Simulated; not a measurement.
The radon ion Rn+, 85 electrons, occupied as [Hg] 6p5 (the NIST ground configuration). Method: non-relativistic Kohn-Sham, LB94 model potential, spin-polarised, spherical densities, point nucleus; open shells are filled with parallel spins first (spin-orbit coupling, left out, can overturn this in heavy ions); relativity is left out, which matters for an element this heavy; computed with a radial shooting solver on a logarithmic mesh with Libxc functionals.

Normalised radial functions P(r) = r R(r), r in bohr:

```
   r/bohr * 5d down, o 6s down (the largest magnitude, 1.12, reaches the edge; | marks zero, & curves that meet)
 0.003062                             *o
 0.003565                             * o
  0.00415                             * o
 0.004832                             * o
  0.00558                             * o
 0.006496                             * o
 0.007562                             * o
 0.008804                             * o
  0.01025                             * o
  0.01193                             * o
  0.01378                             * o
  0.01604                             *o
  0.01867                             |&
  0.02174                             o*
  0.02531                            o|*
  0.02923                           o | *
  0.03403                           o |  *
  0.03961                          o  |   *
  0.04612                         o   |    *
  0.05369                         o   |     *
   0.0625                          o  |       *
  0.07218                           o |        *
  0.08403                             o         *
  0.09783                             | o       *
   0.1139                             |   o    *
   0.1326                             |    o *
   0.1543                             |   *o
   0.1782                            *|  o
   0.2075                       *     o
   0.2416                  *      o   |
   0.2812               *      o      |
   0.3274               *      o      |
   0.3781                  *     o    |
   0.4402                        *   o|
   0.5124                             |   *o
   0.5966                             |        o   *
   0.6945                             |          o         *
   0.8085                             |        o               *
   0.9337                             |   o                      *
    1.087                         o   |                        *
    1.265                 o           |                    *
    1.473            o                |               *
    1.715         o                   |          *
    1.997         o                   |      *
    2.306            o                |   *
    2.684                o            | *
    3.125                    o        |*
    3.638                        o    *
    4.235                          o  *
     4.93                            o*
    5.694                             &
    6.629                             &
    7.717                             &
```

5d down: eigenvalue -68.413 eV, 2 radial nodes at r = 0.174, 0.481 bohr, <r> = 1.06 bohr, 90 % of the charge inside 1.55 bohr. 6s down: eigenvalue -30.650 eV, 5 radial nodes at r = 0.0223, 0.0829, 0.205, 0.451, 1.01 bohr, <r> = 2.02 bohr, 90 % of the charge inside 2.91 bohr.

Timing: the calculation behind this needed 0.31 s of wall time on one thread (processor not recorded).
